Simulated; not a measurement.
`O=[C]([SiH3])[AlH][OH]` + `[OH][Al]([OH])[O][SiH3]` → `[OH][Al]([O][SiH3])[O][SiH3]` + `O=[CH][AlH][OH]`  (ligand exchange at the Si–C bond)

Calculated with an electronic-structure code (gas phase, PBE0-D4/def2-TZVP geometries, no zero-point term in ΔE). CCSD(T)/CBS adds triple-zeta CCSD(T) − MP2 to the extrapolated MP2 energy (def2 sets, frozen cores). This one scheme is used for every species. Functionals use def2-TZVPP. B3LYP here is the variant with VWN-RPA as its local correlation; programs differ in this. Each species was taken in one conformer, which may not be the lowest.

| level | ΔE (kJ/mol) | difference from CCSD(T)/CBS |
| --- | --- | --- |
| PBE-D4 | -102.1 | 24.3 |
| r2SCAN-D4 | -120.3 | 6.1 |
| B3LYP-D4 | -123.6 | 2.8 |
| ωB97X-V | -126.1 | 0.3 |
| ωB97M-V | -124.5 | 1.9 |
| PBE | -103.4 | 23.0 |
| r2SCAN | -120.4 | 6.0 |
| PBE0 | -116.3 | 10.1 |
| MP2/def2-TZVPP | -131.6 | -5.2 |
| SCS-MP2/def2-TZVPP | -136.4 | -10.0 |
| CCSD/def2-TZVPP | -133.4 | -7.0 |
| CCSD(T)/def2-TZVPP | -127.9 | -1.5 |
| HF/def2-QZVPP | -159.2 | -32.8 |
| MP2/def2-QZVPP | -131.5 | -5.1 |
| SCS-MP2/def2-QZVPP | -136.3 | -9.9 |
| MP2/CBS(def2) | -130.2 | -3.8 |
| CCSD(T)/CBS | -126.4 | 0 |

Largest T1 diagnostic among the species: 0.016.

From PBE to PBE0 (25 % exact exchange), in def2-TZVPP and without D4, ΔE moves by −12.9 kJ/mol. In def2-TZVPP, CCSD(T) changes the Hartree–Fock value by +29.3 kJ/mol (the triples alone add +5.5 kJ/mol) and MP2 changes it by +25.6 kJ/mol.

CCSD(T)/CBS has its own doubt, a few kJ/mol and more with outer-core shells, so smaller differences from it don't rank the levels.

Wall-clock times of runs on species here (7 to 13 atoms): PBE-D4/def2-TZVPP single point (4 runs), 1.6 to 3.2 s each; B97M-V/def2-TZVPP single point (3 runs), 3.9 to 8 s each; MP2/def2-QZVPP single point (3 runs), 13 to 25 s each; PBE0-D4/def2-TZVP vibrational analysis (3 runs), 73 s to 2.8 min each. They ran on 2 to 8 threads of various AMD EPYC, Arm Neoverse and Intel Xeon processors. The hosts were shared, so the times are rough. The program was a development build.
